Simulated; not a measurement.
Reactions of CH7NSi2, SMILES `NC1[SiH2][SiH2]1`.

Gas-phase electronic energies from the program, PBE0-D4/def2-TZVP geometries. CCSD(T)/CBS is the MP2 limit (def2-TZVPP, def2-QZVPP) plus CCSD(T) − MP2 in def2-TZVPP, frozen cores. This one scheme is used for every species, atoms too. Open shells (•) are unrestricted, without spin–orbit coupling. Spin–orbit coupling would lower the free atoms: a little for C, Si. Each species was taken in one conformer, which may not be the lowest. Close contacts that the SMILES don't draw, and that count in the energies: H···Si 1.61 Å in `ClC1[SiH2][SiH2]1`.

(1) Order these by ΔE at CCSD(T)/CBS, lowest first. (An estimate is asked.)
A. `NC1[SiH2][SiH2]1` → `C1[SiH2]N[SiH2]1`
B. `NC1[SiH2][SiH2]1` → `N=C([SiH3])[SiH3]`
C. `NC1[SiH2][SiH2]1` + HCl → `ClC1[SiH2][SiH2]1` + NH₃
D. `NC1[SiH2][SiH2]1` → `CN1[SiH2][SiH2]1`
E. `NC1[SiH2][SiH2]1` → C• + 7 H• + N• + 2 Si•
F. `NC1[SiH2][SiH2]1` → `C1N[SiH2][SiH2]1`
G. `NC1[SiH2][SiH2]1` → `[SiH3]C1N[SiH2]1`
H. `NC1[SiH2][SiH2]1` → `N[SiH]1C[SiH2]1`

Largest T1 diagnostic: 0.015, for `ClC1[SiH2][SiH2]1`.

Results:

(1) A (-72.8 kcal/mol), H (-32.9 kcal/mol), F (-30.8 kcal/mol), D (-27.5 kcal/mol), G (-12.4 kcal/mol), B (-9.6 kcal/mol), C (+3.5 kcal/mol), E (+844.8 kcal/mol).

Wall-clock times of runs on species here (2 to 11 atoms): PBE0-D4/def2-TZVPP single point (10 runs), 0.2 to 5.5 s each; CCSD(T)/def2-TZVPP single point (10 runs), 0.25 s to 9.4 min each. They ran on 2 threads of various AMD EPYC, Arm Neoverse and Intel Xeon processors (where recorded). Some hosts were shared, and the program was a development build.
